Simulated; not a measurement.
Consider the substitution at a C–In bond: `[SiH3][CH2][InH2]` + `C#CO` → `C#COC[SiH3]` + `[InH3]`.

Program: an electronic-structure code. Geometries: PBE0-D4/def2-TZVP. ΔE: electronic, gas phase. CCSD(T)/CBS adds triple-zeta CCSD(T) − MP2 to the extrapolated MP2 energy (def2 sets, frozen cores). This one scheme is used for every species. DFT in def2-TZVPP. Elements past krypton have def2 core potentials. For In outer-core shells are correlated without core-valence functions, which leaves a few kJ/mol of doubt a bond. Each species was taken in one conformer, which may not be the lowest.

CCSD(T)/CBS gives +24.6 kcal/mol.

(1) Another level gave +22.1 kcal/mol. Which?
A. revPBE-D4/def2-TZVPP
B. PBE-QIDH/def2-TZVPP
C. r2SCANh/def2-TZVPP
D. BLYP-D4/def2-TZVPP

(2) What do rigid-rotor, harmonic-oscillator terms from PBE0-D4/def2-TZVP frequencies (298.15 K, 1 bar) make of the CCSD(T)/CBS value? (An estimate is asked.)

Largest T1 diagnostic among the species: 0.014.

## Answers

(1) C. r2SCANh 22.1, revPBE-D4 20.3, PBE-QIDH 23.9, BLYP-D4 19.0 kcal/mol.

(2) The program gave: ΔZPE = -1.5 kcal/mol, ΔH = +22.9 kcal/mol, ΔS = -21 J/(mol·K), ΔG = +24.4 kcal/mol. Modes under 50 cm⁻¹ make the entropy rough.

In def2-TZVPP, CCSD(T) changes the Hartree–Fock value by +4.2 kcal/mol (the triples alone add +0.2 kcal/mol) and MP2 changes it by +6.8 kcal/mol. From PBE to PBE0 (25 % exact exchange), in def2-TZVPP and without D4, ΔE moves by +0.8 kcal/mol.

CCSD(T)/CBS has its own doubt, a few kJ/mol and more with outer-core shells, so smaller differences from it don't rank the levels.

Wall times of runs on species here (4 to 11 atoms): revPBE-D4/def2-TZVPP single point (4 runs), 0.4 to 3.4 s each; PBE-D4/def2-TZVPP single point (4 runs), 0.5 to 4.2 s each; PBE0-D4/def2-TZVP relaxation (4 runs), 3.5 to 96 s each; PBE0-D4/def2-TZVP vibrational analysis (4 runs), 10 s to 3.3 min each. They ran on 2 to 4 threads of Arm Neoverse V1 or Arm Neoverse V2 (where recorded). Some hosts were shared, and the program was a development build.
